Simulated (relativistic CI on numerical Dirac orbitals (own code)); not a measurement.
Radial parameters of Bk⁶⁸⁺

These numbers are calculated, not measured: Dirac-Coulomb-Breit CI, separate exchange-only KLI orbitals for each configuration, model QED (radiative potential, 1s self-energy scaled to tabulated hydrogen-like ionisation energies), unscaled Slater integrals (own radial code, finite nucleus).

Slater integrals F^k, G^k are unscaled and averaged over j, outside the closed core [Ar]; ζ comes from projecting the Hamiltonian with its Breit term on Σ l·s of the shell.

- 3d¹⁰4p: ζ(4p) = 2.3176e+06 cm⁻¹; <r>(4p) = 0.2728, <r^2>(4p) = 0.08478 (bohr units).
- 3d¹⁰4d: ζ(4d) = 278050 cm⁻¹; <r>(4d) = 0.27, <r^2>(4d) = 0.08359 (bohr units).
- 3d¹⁰4f: ζ(4f) = 60676 cm⁻¹; <r>(4f) = 0.2441, <r^2>(4f) = 0.06675 (bohr units).

Averages of the first 10 configurations, taken without configuration mixing, which lowers the lowest level and can move excited configurations by several eV; other configurations of the list can lie among them:

```
Configuration  Parity  States  Average energy above the lowest level (eV)
       3d¹⁰4s    even       2                                         0.1
       3d¹⁰4p     odd       6                                       449.4
       3d¹⁰4d    even      10                                       874.8
       3d¹⁰4f     odd      14                                      1163.3
       3d¹⁰5s    even       2                                      2130.6
       3d¹⁰5p     odd       6                                      2347.1
       3d¹⁰5d    even      10                                      2552.5
       3d¹⁰5f     odd      14                                      2685.1
       3d¹⁰5g    even      18                                      2754.2
       3d⁹4p²    even     150                                      3995.9
```

Timing: the calculation behind this took 0.58 s of wall time on one thread (processor not recorded).
